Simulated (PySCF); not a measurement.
# Calculated properties of Sn(NCO)H3, `[H][Sn]([H])([H])[N]=C=O`

Sn(NCO)H3, CH3NOSn.
Structure used (PBE0-D3(BJ)/def2-SVP), in Å, numbered top down from 1:
```
atom  x, y, z in Å
Sn1   -0.0041   -0.0020   -1.1760
N2    -0.0085    0.0199    0.8434
C3     0.0056    0.0060    2.0389
O4     0.0175   -0.0047    3.2120
H5     1.6380   -0.0026   -1.6386
H6    -0.8273    1.4135   -1.6538
H7    -0.8212   -1.4302   -1.6261
```

From PBE0-D3(BJ)/def2-SVP geometry optimisation, gas phase, def2 core potentials past Kr (PySCF):

```
Point group                  : C3v
Rotational constants A, B, C : 61.954, 1.322, 1.322 GHz
```

wB97X-D/def2-SVPD ground state, ΔSCF and vertical TDDFT (core frozen in the response) (PySCF):

```
Dipole moment                            : 4.18 D
HOMO energy                              : -10.07 eV
LUMO energy                              : 1.05 eV
HOMO–LUMO gap                            : 11.12 eV
Lowest singlet excitation                : 6.88 eV (180 nm, f = 0.003 summed over 2 states within 0.01 eV)
Lowest triplet excitation (Tamm–Dancoff) : 6.56 eV
Static isotropic polarisability          : 60.5 au
Vertical ionisation energy               : 10.51 eV
```

From B3LYP/pcSseg-1 (def2-TZVP on Sn) ground state and GIAO shieldings (PySCF):

```
13C chemical shifts (computed TMS as zero) by class         : 129.1 (C3) ppm
1H chemical shifts (computed TMS as zero) by class          : 5.48 (H5/H6/H7) ppm
Isotropic shieldings of nuclei other than C and H, by class : 241 (N2), 202 (O4) ppm
```

Monoisotopic mass from the formula: 164.9237 u.

With B = h/(8π²I), that is 505.379 GHz u Å² over I, the principal moments of inertia are 8.2, 382.3 and 382.3 u Å² (most abundant isotopes). A dipole of 4.18 D is allowed in C3v, and pure rotational transitions are dipole-allowed. S1 lies 4.24 eV below the HOMO–LUMO gap. The 10 singlets span 6.88 to 8.37 eV, and their oscillator strengths add up to 0.41. The polarisability is 8.97 Å³ as a volume (1 au = 0.148185 Å³).

Atoms past krypton carry effective core potentials; spin–orbit coupling is left out. Atoms bound to Sn lack the heavy atom's spin–orbit term in their shielding, so their NMR values are less reliable.

Wall-clock times with 7 atoms in the input: B3LYP/pcSseg-1 Sn:def2-TZVP NMR shielding, 6.3 s; PBE0-D3(BJ)/def2-SVP geometry optimisation, 11 s; TDDFT wB97X-D/def2-SVPD, 18 s. They ran on one thread (processor not recorded). Each time covers all that its run computed.
